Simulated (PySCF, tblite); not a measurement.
Isomers of C5H6NO2 (doublet state), one GFN2-xTB conformer each. Single-point energies are computed at B3LYP/pcH-1 (PySCF, gas phase, no added dispersion term), electronic only. GFN2-xTB treats the open shell by occupation alone, and not every SCF solution was tested for stability.

Task: Rank them by B3LYP/pcH-1 energy, lowest first (kcal/mol).
A. `[O:1]=[CH:2][NH:3][C:4]1=[CH:5][C@@H:6]([OH:7])[CH:8]1` (doublet state) with O1–C2–N3–C4 0°, C2–N3–C4–C5 180°, C5–C6–O7–H 54°
B. `[O:1]=[C:2][NH:3][C:4]1=[CH:5][C@@H:6]([OH:7])[CH2:8]1` (doublet state) with O1–C2–N3–C4 -2°, C2–N3–C4–C5 2°, C5–C6–O7–H 42°
C. `[CH2:1]=[CH:2][O:3]/[CH:4]=[CH:5]\[NH:6][C:7]=[O:8]` (doublet state) with C1–C2–O3–C4 180°, C2–O3–C4–C5 180°, C4–C5–N6–C7 180°, C5–N6–C7–O8 0°
D. `[O:1]=[CH:2][NH:3][C:4]1=[CH:5][C:6]([OH:7])[CH2:8]1` (doublet state) with O1–C2–N3–C4 0°, C2–N3–C4–C5 180°, C5–C6–O7–H -179°
E. `[O:1]=[CH:2][N:3][C:4]1=[CH:5][C@@H:6]([OH:7])[CH2:8]1` (doublet state) with O1–C2–N3–C4 -131°, C2–N3–C4–C5 -162°, C5–C6–O7–H 45°
F. `[CH2:1]=[CH:2][O:3]/[CH:4]=[C:5]/[NH:6][CH:7]=[O:8]` (doublet state) with C1–C2–O3–C4 179°, C2–O3–C4–C5 169°, C4–C5–N6–C7 -33°, C5–N6–C7–O8 8°
G. `[CH2:1]=[C:2][O:3]/[CH:4]=[CH:5]\[NH:6][CH:7]=[O:8]` (doublet state) with C1–C2–O3–C4 57°, C2–O3–C4–C5 168°, C4–C5–N6–C7 178°, C5–N6–C7–O8 0°

Result: D (0.0), C (3.0), A (3.3), B (6.0), E (14.4), G (18.8), F (22.5).

As drawn, the lowest has a four-membered ring and an O–H bond, which the highest lacks. Neighbours under 5.0 kcal/mol apart (O=CNC1=C[C](O)C1 and C=CO/C=C\N[C]=O; C=CO/C=C\N[C]=O and O=CNC1=C[C@@H](O)[CH]1; O=CNC1=C[C@@H](O)[CH]1 and O=[C]NC1=C[C@@H](O)C1; O=C[N]C1=C[C@@H](O)C1 and C=[C]O/C=C\NC=O; others) can change places with a better method, another conformer or zero-point energy. GFN2-xTB itself gives, in the same order: 0.0, 17.6, 13.8, 14.9, 6.8, 27.0, 30.9. Both levels put the same isomer lowest; measured from each level's own lowest isomer, the values differ by up to 14.6 kcal/mol (C=CO/C=C\N[C]=O: 17.6 against 3.0).

Task: What happens when harmonic zero-point energies from GFN2-xTB frequencies are added?

Result: 
| SMILES | ZPE (kcal/mol) | electronic (kcal/mol) | with ZPE (kcal/mol) |
| --- | --- | --- | --- |
| O=CNC1=C[C](O)C1 | 63.8 | 0.0 | 0.0 |
| C=CO/C=C\N[C]=O | 63.2 | 3.0 | 2.4 |
| O=CNC1=C[C@@H](O)[CH]1 | 63.2 | 3.3 | 2.7 |
| O=[C]NC1=C[C@@H](O)C1 | 64.4 | 6.0 | 6.6 |
| O=C[N]C1=C[C@@H](O)C1 | 62.5 | 14.4 | 13.1 |
| C=[C]O/C=C\NC=O | 62.2 | 18.8 | 17.2 |
| C=CO/C=[C]/NC=O | 62.3 | 22.5 | 21.0 |

The zero-point energies span 2.2 kcal/mol. The order is unchanged.

Wall-clock times with 14 atoms in the input: PySCF (7 runs), 37 s to 2.1 min each. They ran on one thread of various Arm Neoverse and Intel Xeon processors. Each time covers all that its run computed. The hosts were shared with other jobs, which can slow a run.
